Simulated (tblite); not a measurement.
Distances in Å between the heavy atoms of a computed structure (GFN2-xTB; lower triangle, same order across):
```
C1    0.00
C2    1.32  0.00
C3    2.49  1.49  0.00
P4    3.70  2.70  1.85  0.00
C5    3.69  3.26  2.92  1.83  0.00
O6    4.34  3.19  2.79  1.47  2.77  0.00
C7    5.14  4.20  2.90  1.82  2.90  2.77  0.00
C8    6.24  5.17  3.92  2.71  3.94  3.07  1.32  0.00
```

Hydrogens: 2 on C1, 1 on C2, 2 on C3, 3 on C5, 1 on C7, 2 on C8.

Charge 0, singlet.

Question: Read off the bonds between heavy atoms and their formal orders.

Answer: C1–C2 (double); C2–C3 (single); C3–P4 (single); P4–C5 (single); P4–O6 (double); P4–C7 (single); C7–C8 (double). The orders are those of one drawing; other resonance forms can be drawn.

Question: Write the SMILES.

Answer: `C=CCP(C)(=O)C=C`, C6H11OP. The mark at the stereocentre is left out: distances alone don't tell a structure from its mirror image. Among its features: C=C double bond, phosphine oxide and P=O bond.

Question: Classify the heavy atoms.

Answer: C1: terminal =CH2 carbon; C2: alkene CH carbon; C3: sp3 carbon bound to phosphorus; P4: phosphoryl phosphorus; C5: sp3 carbon bound to phosphorus; O6: phosphoryl oxygen; C7: alkene CH carbon; C8: terminal =CH2 carbon.

Conformer computed: `[CH2:1]=[CH:2][CH2:3][P@@:4]([CH3:5])(=[O:6])[CH:7]=[CH2:8]`: C1–C2–C3–P4 115°, C2–C3–P4–C5 -65°, C3–P4–C7–C8 -123°.
